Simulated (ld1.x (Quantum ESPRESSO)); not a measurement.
## Logarithmic derivatives: cadmium (Cd), RRKJ

```json
{
 "Element": "Cd",
 "Generator": "ld1.x (Quantum ESPRESSO) 7.5",
 "Type": "norm-conserving RRKJ (Kleinman–Bylander form)",
 "Functional": "revPBE",
 "Relativity": "non-relativistic",
 "Frozen core": "[Kr]",
 "Valence charge": "12",
 "Reference configuration": "4d10 5s2 5p0",
 "Partial waves": "5p (bound, empty): rc 2.35 bohr; 4d (bound): rc 1.45 bohr; 5s (bound): rc 2.25 bohr",
 "Local potential": "the s channel",
 "Core correction": "Bessel-smoothed model core inside 0.75 bohr",
 "rho0": "0.001"
}
```

The phase is arctan(r·u′/u) with u = r·R(r), unwrapped; energies in Ry, scanned from -3 to 5 Ry. A pole is an energy at which the radial function vanishes at the test radius. The pseudo phase is shifted by a multiple of π to meet the all-electron one at the reference energy, and phase errors are pseudo minus all-electron; the curves can meet again beyond the range given. Levels narrower than the energy grid can be missing from the lists of poles.

```json
{"channel": "s", "radius (bohr)": "2.55", "reference energy (Ry)": "-0.38", "poles, all-electron": "1.94", "poles, pseudo": "1.79", "unbroken range about the reference energy with phases within 0.05 rad": "below 3.1", "phase error 1 Ry above the reference energy (rad)": "-0.007"}
{"channel": "p", "radius (bohr)": "2.55", "reference energy (Ry)": "-0.09", "poles, all-electron": "3.08", "poles, pseudo": "2.86", "unbroken range about the reference energy with phases within 0.05 rad": "below 4.6", "phase error 1 Ry above the reference energy (rad)": "-0.016"}
{"channel": "d", "radius (bohr)": "2.55", "reference energy (Ry)": "-0.93", "poles, all-electron": "-0.75", "poles, pseudo": "-0.74", "unbroken range about the reference energy with phases within 0.05 rad": "below 0.7", "phase error 1 Ry above the reference energy (rad)": "+0.021"}
```

Phases in the d channel:

```tsv
E (Ry)	all-electron	pseudo
-3.00	1.342	1.344
-2.76	1.331	1.334
-2.52	1.317	1.321
-2.28	1.300	1.304
-2.04	1.278	1.282
-1.80	1.245	1.251
-1.56	1.189	1.197
-1.32	1.058	1.069
-1.08	0.280	0.303
-0.84	-1.447	-1.445
-0.60	-1.673	-1.666
-0.36	-1.756	-1.745
-0.12	-1.809	-1.793
0.12	-1.855	-1.833
0.36	-1.902	-1.871
0.60	-1.955	-1.911
0.84	-2.021	-1.957
1.08	-2.108	-2.013
1.32	-2.234	-2.084
1.56	-2.428	-2.181
1.80	-2.736	-2.317
2.04	-3.182	-2.516
2.28	-3.647	-2.808
2.52	-3.985	-3.192
2.76	-4.197	-3.583
3.00	-4.333	-3.889
3.24	-4.425	-4.098
3.48	-4.490	-4.239
3.72	-4.540	-4.338
3.96	-4.579	-4.410
4.20	-4.611	-4.464
4.44	-4.638	-4.506
4.68	-4.661	-4.541
4.92	-4.681	-4.569
```

The calculation behind this took 0.86 s on one thread (processor not recorded).
